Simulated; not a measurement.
The curium ion Cm2+ inside a hard spherical wall (all orbitals vanish at R), configuration held at [Rn] 5f8 and not refilled when levels cross. Method: scalar-relativistic Kohn-Sham, LDA (Slater exchange, VWN5 correlation), spin-polarised, spherical densities, finite nucleus; open shells are filled with parallel spins first (spin-orbit coupling, left out, can overturn this in heavy ions); Fermi nuclear charge, rms radius 5.8153 fm; computed with a radial shooting solver on a logarithmic mesh with Libxc functionals. Eigenvalues in eV for spin up, with the zero of energy where the potential of the charges vanishes at infinity; a dash marks a level that is unbound or too diffuse for the functional's potential to be trusted. A positive occupied level is held by the wall or, in an anion where self-interaction has pushed it up, behind a barrier. The pressure on the wall is -dE/dV.

| R (bohr) | E (hartree) | kinetic (hartree) | e(5d) | e(6s) | e(6p) | e(5f) | e(7s, empty) | e(6d, empty) | pressure (GPa) |
|---|---|---|---|---|---|---|---|---|---|
| free | -31183.7053 | 37301.046 | -131.31 | -67.881 | -38.319 | -18.260 | -15.312 | -13.770 | 0 |
| 12 | -31183.7053 | 37301.046 | -131.31 | -67.881 | -38.319 | -18.260 | -15.312 | -13.770 | < 0.0001 |
| 6 | -31183.7042 | 37301.056 | -131.25 | -67.830 | -38.275 | -18.204 | -14.797 | -13.564 | 0.141 |
| 4 | -31183.6181 | 37301.756 | -129.48 | -66.423 | -36.940 | -16.594 | -7.121 | -10.143 | 29.9 |
| 3.5 | -31183.4191 | 37303.146 | -127.07 | -64.527 | -34.934 | -14.371 | 1.461 | -6.147 | 131 |
| 3 | -31182.7371 | 37307.287 | -121.59 | -60.163 | -29.836 | -9.234 | 20.303 | 2.813 | 621 |
| 2.5 | -31180.2885 | 37320.008 | -109.37 | -49.494 | -16.189 | 2.701 | 64.395 | 24.450 | 3300 |
| 2 | -31170.6342 | 37363.107 | -81.992 | -18.735 | 24.751 | 31.963 | 177.55 | 83.219 | 21500 |
| 1.5 | -31124.0208 | 37544.690 | -8.945 | 100.69 | 177.70 | 118.25 | 520.31 | 274.98 | 205000 |

Timing: 9 timed runs behind this took 0.29 to 0.42 s of wall time each (median 0.35 s), on one thread (processor not recorded).
